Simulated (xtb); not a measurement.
xtb input (GFN1-xTB):

```bash
xtb mol.xyz --gfn 1 --sp --chrg 0 --uhf 1
```
mol.xyz:
```
10

C     -1.84654988     0.17801064     0.27515393
C     -0.50047735    -0.03177211    -0.19799215
O     -0.20916285    -0.37836689    -1.32634448
O      0.42080695     0.20361409     0.76904635
C      1.78530811     0.01618117     0.37533574
H     -2.66019230     0.01830819    -0.41477663
H     -2.03765266     0.48653027     1.29178543
H      2.04276713     0.68685391    -0.44432986
H      2.37891561     0.24357599     1.25638025
H      1.95332415    -1.01176415     0.05434072
```

Output:

```
-----------------------------------------------------------
     |                   =====================                   |
     |                           x T B                           |
     |                   =====================                   |
     |                         S. Grimme                         |
     |          Mulliken Center for Theoretical Chemistry        |
     |                    University of Bonn                     |
      -----------------------------------------------------------

   xtb is free software: you can redistribute it and/or modify it under
   the terms of the GNU Lesser General Public License as published by
   the Free Software Foundation, either version 3 of the License, or
   (at your option) any later version.

   xtb is distributed in the hope that it will be useful,
   but WITHOUT ANY WARRANTY; without even the implied warranty of
   MERCHANTABILITY or FITNESS FOR A PARTICULAR PURPOSE.  See the
   GNU Lesser General Public License for more details.

   Cite this work as:
   * C. Bannwarth, E. Caldeweyher, S. Ehlert, A. Hansen, P. Pracht,
     J. Seibert, S. Spicher, S. Grimme, WIREs Comput. Mol. Sci., 2020, 11,
     e01493. DOI: 10.1002/wcms.1493

   for GFN2-xTB:
   * C. Bannwarth, S. Ehlert and S. Grimme., J. Chem. Theory Comput., 2019,
     15, 1652-1671. DOI: 10.1021/acs.jctc.8b01176
   for GFN1-xTB:
   * S. Grimme, C. Bannwarth, P. Shushkov, J. Chem. Theory Comput., 2017,
     13, 1989-2009. DOI: 10.1021/acs.jctc.7b00118
   for GFN0-xTB:
   * P. Pracht, E. Caldeweyher, S. Ehlert, S. Grimme, ChemRxiv, 2019, preprint.
     DOI: 10.26434/chemrxiv.8326202.v1
   for GFN-FF:
   * S. Spicher and S. Grimme, Angew. Chem. Int. Ed., 2020, 59, 15665-15673.
     DOI: 10.1002/anie.202004239

   for ALPB and GBSA implicit solvation:
   * S. Ehlert, M. Stahn, S. Spicher, S. Grimme, J. Chem. Theory Comput.,
     2021, 17, 4250-4261. DOI: 10.1021/acs.jctc.1c00471

   for ddCOSMO and CPCM-X implicit solvation:
   * M. Stahn, S. Ehlert, S. Grimme, J. Phys. Chem. A,
     2023, XX, XXXX-XXXX. DOI: 10.1021/acs.jpca.3c04382

   for DFT-D4:
   * E. Caldeweyher, C. Bannwarth and S. Grimme, J. Chem. Phys., 2017,
     147, 034112. DOI: 10.1063/1.4993215
   * E. Caldeweyher, S. Ehlert, A. Hansen, H. Neugebauer, S. Spicher,
     C. Bannwarth and S. Grimme, J. Chem. Phys., 2019, 150, 154122.
     DOI: 10.1063/1.5090222
   * E. Caldeweyher, J.-M. Mewes, S. Ehlert and S. Grimme, Phys. Chem. Chem. Phys.
     2020, 22, 8499-8512. DOI: 10.1039/D0CP00502A

   for sTDA-xTB:
   * S. Grimme and C. Bannwarth, J. Chem. Phys., 2016, 145, 054103.
     DOI: 10.1063/1.4959605

   in the mass-spec context:
   * V. Asgeirsson, C. Bauer and S. Grimme, Chem. Sci., 2017, 8, 4879.
[...]
 classical contributions        ...        0 min,  0.000 sec (  0.419%)
 integral evaluation            ...        0 min,  0.003 sec ( 22.727%)
 iterations                     ...        0 min,  0.004 sec ( 33.313%)
 molecular gradient             ...        0 min,  0.005 sec ( 38.129%)
 printout                       ...        0 min,  0.000 sec (  2.643%)

         :::::::::::::::::::::::::::::::::::::::::::::::::::::
         ::                     SUMMARY                     ::
         :::::::::::::::::::::::::::::::::::::::::::::::::::::
         :: total energy             -18.371373538783 Eh    ::
         :: gradient norm              0.014454390092 Eh/a0 ::
         :: HOMO-LUMO gap              5.350569163834 eV    ::
         ::.................................................::
         :: SCC energy               -18.534291431219 Eh    ::
         :: -> electrostatic           0.089612628144 Eh    ::
         :: repulsion energy           0.165503872198 Eh    ::
         :: dispersion energy         -0.002585979762 Eh    ::
         :: halogen bond corr.         0.000000000000 Eh    ::
         :: add. restraining           0.000000000000 Eh    ::
         :: total charge               0.000000000000 e     ::
         :::::::::::::::::::::::::::::::::::::::::::::::::::::

           -------------------------------------------------
          |                Property Printout                |
           -------------------------------------------------

    * Orbital Energies and Occupations

         #    Occupation            Energy/Eh            Energy/eV
      -------------------------------------------------------------
         1        2.0000           -0.8280720             -22.5330
       ...           ...                  ...                  ...
         3        2.0000           -0.7186305             -19.5549
         4        2.0000           -0.6656941             -18.1145
         5        2.0000           -0.6461413             -17.5824
         6        2.0000           -0.6297462             -17.1363
         7        2.0000           -0.6048471             -16.4587
         8        2.0000           -0.6006726             -16.3451
         9        2.0000           -0.5548410             -15.0980
        10        2.0000           -0.5528868             -15.0448
        11        2.0000           -0.5459872             -14.8571
        12        2.0000           -0.5150871             -14.0162
        13        2.0000           -0.4926138             -13.4047
        14        2.0000           -0.4688385             -12.7577
        15        1.0000           -0.4182174             -11.3803 (HOMO)
Note: The following floating-point exceptions are signalling: IEEE_DENORMAL
normal termination of xtb
        16                         -0.2215876              -6.0297 (LUMO)
        17                         -0.1451723              -3.9503
        18                         -0.1311825              -3.5697
        19                         -0.0891477              -2.4258
        20                         -0.0801259              -2.1803
        21                         -0.0779033              -2.1199
        22                          0.0361883               0.9847
        23                          0.1478469               4.0231
        24                          0.2167343               5.8976
        25                          0.2561103               6.9691
        26                          0.2831341               7.7045
       ...                                ...                  ...
        30                          0.7108361              19.3428
      -------------------------------------------------------------
                  HL-Gap            0.1966298 Eh            5.3506 eV
             Fermi-level           -0.3817153 Eh          -10.3870 eV

  Mulliken/CM5 charges         n(s)   n(p)   n(d)
     1C    -0.03964 -0.13342   1.104  2.935  0.000
     2C     0.56154  0.61442   0.957  2.481  0.000
     3O    -0.53739 -0.58504   1.727  4.811  0.000
     4O    -0.42465 -0.51043   1.694  4.731  0.000
     5C     0.17606  0.05434   0.975  2.849  0.000
     6H     0.06913  0.12466   0.931  0.000  0.000
     7H     0.06503  0.12110   0.935  0.000  0.000
     8H     0.04610  0.10791   0.954  0.000  0.000
     9H     0.03773  0.09855   0.962  0.000  0.000
    10H     0.04610  0.10791   0.954  0.000  0.000

Wiberg/Mayer (AO) data.
largest (>0.10) Wiberg bond orders for each atom

 ---------------------------------------------------------------------------
     #   Z sym  total        # sym  WBO       # sym  WBO       # sym  WBO
 ---------------------------------------------------------------------------
     1   6 C    3.350 --     2 C    1.180     7 H    0.985     6 H    0.983
                             3 O    0.138
     2   6 C    3.871 --     3 O    1.616     1 C    1.180     4 O    1.055
     3   8 O    1.933 --     2 C    1.616     1 C    0.138     4 O    0.135
     4   8 O    2.178 --     2 C    1.055     5 C    0.912     3 O    0.135
     5   6 C    3.887 --     9 H    0.988     8 H    0.977    10 H    0.977
                             4 O    0.912
     6   1 H    1.002 --     1 C    0.983
     7   1 H    1.002 --     1 C    0.985
     8   1 H    1.010 --     5 C    0.977
     9   1 H    1.014 --     5 C    0.988
    10   1 H    1.010 --     5 C    0.977
 ---------------------------------------------------------------------------

Topologies differ in total number of bonds
Writing topology from bond orders to xtbtopo.mol

 dipole moment from electron density (au)
     X       Y       Z
  -0.0604   0.2814   0.9478  total (Debye):    2.518

           -------------------------------------------------
          | TOTAL ENERGY              -18.371373538783 Eh   |
          | GRADIENT NORM               0.014454390092 Eh/α |
          | HOMO-LUMO GAP               5.350569163834 eV   |
           -------------------------------------------------

------------------------------------------------------------------------
------------------------------------------------------------------------
 total:
 SCF:
```
